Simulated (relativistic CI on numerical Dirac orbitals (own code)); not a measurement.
**Inner-shell lines of Bi57+**

Calculated at this level of theory: Dirac-Coulomb-Breit CI, KLI orbitals optimised for each configuration, QED by a radiative potential, valence Slater integrals scaled by 0.85 (own radial code, finite nucleus).

Configurations in the expansion (outside the closed core 2s2 2p6 3s2 3p6): 1s²3d⁸, 1s3d⁸4p. Levels of other configurations are missing.

The table holds the strongest lines. The upper levels have an inner-shell vacancy. Auger decay, open to those above the ionisation limit, is not computed, and radiative decays to configurations outside the model are missing too. Absolute energies can be off by a few tenths of a per cent, and at this charge the scaling can make term splittings too narrow, so close lines can change order. LS names give the leading component, which can be well under half, for lower levels too. Brackets number the levels in order of energy.

```csv
E (eV),Upper,Lower,A (s⁻¹),gA (s⁻¹)
90581.4,1s3d⁸4p ³G°5 [10],1s²3d⁸ ³F4 [1],1.17e+15,1.29e+16
90581.8,1s3d⁸4p ⁵D°4 [11],1s²3d⁸ ³F4 [1],9.47e+14,8.53e+15
90582.1,1s3d⁸4p ³D°3 [14],1s²3d⁸ ¹D2 [2],1.15e+15,8.08e+15
90584.2,1s3d⁸4p ³D°3 [12],1s²3d⁸ ³F4 [1],1.19e+15,8.36e+15
90586.3,1s3d⁸4p ³H°5 [27],1s²3d⁸ ¹G4 [6],1.19e+15,1.31e+16
90587.3,1s3d⁸4p ⁵G°4 [20],1s²3d⁸ ³F3 [4],1.16e+15,1.04e+16
90589.5,1s3d⁸4p ³F°3 [21],1s²3d⁸ ³F3 [4],9.83e+14,6.88e+15
90589.7,1s3d⁸4p ³D°3 [25],1s²3d⁸ ³P2 [5],1.09e+15,7.63e+15
90590.5,1s3d⁸4p ³F°4 [29],1s²3d⁸ ¹G4 [6],9.60e+14,8.64e+15
90593.4,1s3d⁸4p ³G°3 [54],1s²3d⁸ ³F2 [8],1.17e+15,8.17e+15
90594.8,1s3d⁸4p ³G°3 [33],1s²3d⁸ ¹G4 [6],1.20e+15,8.39e+15
90599.1,1s3d⁸4p ³F°2 [55],1s²3d⁸ ³F2 [8],1.16e+15,5.81e+15
90790.9,1s3d⁸4p ³G°5 [40],1s²3d⁸ ³F4 [1],2.46e+15,2.71e+16
90792.4,1s3d⁸4p ³P°2 [49],1s²3d⁸ ¹D2 [2],1.99e+15,9.97e+15
90793.3,1s3d⁸4p ¹P°1 [53],1s²3d⁸ ¹S0 [3],2.47e+15,7.41e+15
90793.4,1s3d⁸4p ³F°4 [42],1s²3d⁸ ³F4 [1],1.97e+15,1.77e+16
90793.4,1s3d⁸4p ³D°3 [43],1s²3d⁸ ³F4 [1],1.46e+15,1.02e+16
90793.5,1s3d⁸4p ³D°3 [50],1s²3d⁸ ¹D2 [2],2.11e+15,1.48e+16
90794.3,1s3d⁸4p ³F°3 [76],1s²3d⁸ ¹G4 [6],1.30e+15,9.11e+15
90794.4,1s3d⁸4p ¹P°1 [51],1s²3d⁸ ¹D2 [2],2.13e+15,6.39e+15
90795.8,1s3d⁸4p ³F°4 [78],1s²3d⁸ ¹G4 [6],7.34e+14,6.61e+15
90797.6,1s3d⁸4p ³P°2 [73],1s²3d⁸ ³P2 [5],1.93e+15,9.63e+15
90797.8,1s3d⁸4p ³D°2 [64],1s²3d⁸ ³F3 [4],1.99e+15,9.93e+15
90797.9,1s3d⁸4p ³D°3 [74],1s²3d⁸ ³P2 [5],1.35e+15,9.42e+15
90798.2,1s3d⁸4p ¹H°5 [83],1s²3d⁸ ¹G4 [6],2.47e+15,2.72e+16
90798.4,1s3d⁸4p ³G°4 [66],1s²3d⁸ ³F3 [4],2.09e+15,1.88e+16
90799.4,1s3d⁸4p ³F°3 [67],1s²3d⁸ ³F3 [4],1.67e+15,1.17e+16
90799.9,1s3d⁸4p ³D°1 [77],1s²3d⁸ ³P2 [5],2.10e+15,6.29e+15
90800.1,1s3d⁸4p ³D°2 [87],1s²3d⁸ ³P1 [7],1.88e+15,9.41e+15
90801.0,1s3d⁸4p ³D°1 [88],1s²3d⁸ ³P1 [7],2.39e+15,7.18e+15
90801.1,1s3d⁸4p ³G°3 [86],1s²3d⁸ ¹G4 [6],1.02e+15,7.11e+15
90803.8,1s3d⁸4p ¹G°4 [89],1s²3d⁸ ¹G4 [6],1.77e+15,1.60e+16
90805.9,1s3d⁸4p ¹P°1 [99],1s²3d⁸ ³P0 [9],2.47e+15,7.41e+15
90806.1,1s3d⁸4p ³F°2 [96],1s²3d⁸ ³F2 [8],1.78e+15,8.91e+15
90807.2,1s3d⁸4p ³G°3 [97],1s²3d⁸ ³F2 [8],2.17e+15,1.52e+16
```

Cost: the run behind this took 0.33 s (wall time) on one thread (processor not recorded).
